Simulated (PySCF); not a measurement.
Fast rotation and ring inversion assumed for equivalent nuclei, relativity neglected, no solvent model, a single conformation. Geometry: GFN2-xTB; PBE0/pcSseg-1 with gauge-including orbitals; PySCF 2.14.

References, each an isolated molecule treated in the same way: TMS for 1H (31.72 ppm) and 13C (186.93 ppm). Shifts are as computed. Against solution values, carbons near 30 ppm lie about +3 ppm off and those near 130 ppm about +5 ppm; carbons on Cl a further +6 ppm. Of 1211 compounds with measured shifts, 218 miss one by over three times the rms of a fit or turn the order of signals round; such compounds aren't used in these exercises. Carbons bonded to Cl come out too deshielded. OH and NH positions are gas-phase values without hydrogen bonding to other molecules.

How many 13C and 1H signals does each give (equivalence by symmetry and fast rotation, but not about amide C–N or C=N bonds)? `O[SiH2]CCl`, `C[Si](C)(C)c1ccnnn1`, `C=Cc1cnn([SiH](C)C)n1`, `C=Cc1cn([SiH](C)C)nn1`

Answers

O[SiH2]CCl: 1 C, 3 H; C[Si](C)(C)c1ccnnn1: 4 C, 3 H; C=Cc1cnn([SiH](C)C)n1: 5 C, 6 H; C=Cc1cn([SiH](C)C)nn1: 5 C, 6 H.

Run times: 4 timed runs behind this (PBE0/pcSseg-1 NMR shielding; inputs of 9 to 21 atoms) needed 11 s to 2.2 min of wall time each, on one thread of Arm Neoverse V1 or Intel Xeon at 2.7 GHz (where recorded). Some hosts were shared with other jobs.
